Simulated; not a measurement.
W(CH)F3 (CHF3W). Charge 0, multiplicity 3. Geometry r2SCAN-D4/def2-SVP, that of the neutral singlet; atoms count from 1.

Cartesian coordinates in Å:
```
W 0.144 0.071 -0.512
C -0.324 -0.159 1.150
H -0.618 -0.303 2.193
F 2.014 0.073 -0.460
F -0.616 1.716 -0.973
F -0.600 -1.398 -1.398
```

In the def2 sets W takes a core potential; there is no spin–orbit coupling. At PBE0-D4/def2-TZVP a singlet of charge 0 lies 3.11 eV below the triplet at the same geometry.

(1) Estimate the Mulliken populations from the PBE0/def2-TZVP orbitals of the program.

(2) Where does the spin sit?

(3) And the Mayer bond orders between heavy atoms (over 0.3)?

## Answers

(1) 
| atom | charge (e) | spin (α − β) | d electrons |
| --- | --- | --- | --- |
| W1 | 1.35 | 1.07 | 3.77 |
| C2 | -0.37 | 0.81 | – |
| H3 | 0.19 | -0.03 | – |
| F4 | -0.39 | 0.04 | – |
| F5 | -0.39 | 0.04 | – |
| F6 | -0.39 | 0.07 | – |
Mulliken values depend strongly on the basis.

(2) Summed by element: W 1.07, C 0.81, H -0.03, F 0.15, of 2 unpaired in all. Largest on single atoms: W1 1.07, C2 0.81, F6 0.07.

(3) W1–C2 2.11 (1.74 Å); W1–F4 0.95 (1.87 Å); W1–F5 0.95 (1.87 Å); W1–F6 0.98 (1.87 Å).
